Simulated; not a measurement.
C$_{5}$H$_{15}$GeN, SMILES `C[N]([GeH3])C(C)(C)C`. The species carries charge 0 and has multiplicity 1. Correlated methods include outer-core shells of Ge, which these sets cover unevenly. Scalar relativity is left out up to krypton.

```xyz
22

C     0.463    1.921   -0.334
N    -0.359    0.729   -0.355
Ge   -2.111    0.963    0.175
C     0.334   -0.532   -0.053
C     1.512   -0.715   -1.011
C    -0.633   -1.689   -0.270
C     0.844   -0.576    1.391
H    -0.151    2.796   -0.555
H     1.238    1.879   -1.105
H     0.962    2.111    0.629
H    -2.420    2.445   -0.089
H    -2.355    0.654    1.674
H    -3.052    0.074   -0.654
H     1.950   -1.707   -0.878
H     2.302    0.016   -0.835
H     1.177   -0.620   -2.047
H    -0.119   -2.641   -0.121
H    -1.040   -1.670   -1.283
H    -1.467   -1.663    0.438
H     1.350   -1.524    1.595
H     0.016   -0.477    2.098
H     1.558    0.226    1.588
```

Give the diagnostics of a CCSD(T)/def2-TZVPP run (frozen core, the Gaussian-basis code of the program). (An estimate is asked.)

Computed: T1 = 0.0105, largest single amplitude 0.009, largest double 0.012, (T) share of the correlation energy 3.8 %, 9 CCSD cycles. The RHF solution is stable towards an unrestricted one. T1 lies under the customary mark of 0.02 for closed shells.
